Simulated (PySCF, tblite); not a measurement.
Compound: C5H11AsSi.
Atom-mapped SMILES: `[CH2:1]=[C:2]=[CH:3][SiH2:4][AsH:5][CH2:6][CH3:7]` (hydrogens: H8, H9 on C1; H10 on C3; H11, H12 on Si4; H13 on As5; H14, H15 on C6; H16, H17, H18 on C7)

Cartesian coordinates in Å at the GFN2-xTB level; atoms count from 1:
```
atom  x, y, z in Å
C1    -2.6004    1.2458   -0.2084
C2    -2.4821    0.0159    0.1888
C3    -2.2413   -1.2105    0.5236
Si4   -0.6066   -2.0102   -0.0058
As5    0.5508   -0.3702   -1.1828
C6     1.4247    0.4577    0.4035
C7     2.5310    1.4240   -0.0024
H8    -2.2998    2.0753    0.4121
H9    -3.0717    1.4925   -1.1464
H10   -2.9584   -1.7828    1.0914
H11    0.0521   -2.5057    1.2210
H12   -0.9265   -3.2054   -0.8068
H13    1.7049   -1.3000   -1.4774
H14    1.8302   -0.3143    1.0633
H15    0.6534    0.9947    0.9648
H16    2.1316    2.2181   -0.6342
H17    2.9958    1.8806    0.8717
H18    3.3035    0.9009   -0.5677
```

Jobs on this species (18 atoms, 88 electrons) with PySCF (density fitting) and tblite. Hardware of each: an Arm Neoverse N1 with one thread, on a shared host. The host was shared with other jobs, so the times are rough.

```tsv
level and settings	work	basis functions	SCF cycles	wall time
GFN2-xTB	Hessian by finite differences	–	–	–
CAM-B3LYP/def2-SVPD	8 singlets by full TDDFT, 3 Tamm–Dancoff triplets, polarisability	250	?	?
PBE0/pcSseg-1	shieldings, charges and field gradients	205	12	72 s
GFN2-xTB	L-BFGS relaxation	–	–	–
```

Problem. Fill in the missing figures.

Solution. 
- CAM-B3LYP/def2-SVPD; 8 singlets by full TDDFT, 3 Tamm–Dancoff triplets, polarisability: 2.5 min, 11 SCF cycles
